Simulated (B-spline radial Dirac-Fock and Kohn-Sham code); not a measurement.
## Diagram lines of Sg¹¹⁺

System: the Sg¹¹⁺ ion, configuration 1s2 2s2 2p6 3s2 3p6 3d10 4s2 4p6 4d10 4f14 5s2 5p6 5d10 5f9 6s2 6p6 (tabulated as the ground configuration, which this calculation does not bear out).

Method: relaxed Dirac-Fock hole states (ΔSCF) with Breit and QED corrections and a finite nucleus. Computed with a radial atomic solver. A line energy is the difference of two single-hole energies; the list is a selection of electric-dipole transitions between resolved j subshells. The model has no electron correlation.

```
 line  energy (eV)  wavelength (Å)
 K-P3     164746.7        0.075257
 K-P2     164710.2        0.075274
 K-O3     164381.2        0.075425
 K-O2     164235.9        0.075492
 K-N3     163044.8        0.076043
 K-N2     162513.3        0.076292
 K-M3     158371.0        0.078287
 K-M2     156479.1        0.079234
 K-L3     140815.4        0.088047
 K-L2     132947.3        0.093258
L1-P3      32832.5         0.37763
L1-P2      32795.9         0.37805
L1-O3      32467.0         0.38188
L1-O2      32321.6         0.38360
L2-P1      31723.6         0.39083
L2-O4      31581.9         0.39258
L2-O1      31189.6         0.39752
L1-N3      31130.5         0.39827
L1-N2      30599.0         0.40519
L2-N4      30447.2         0.40721
```
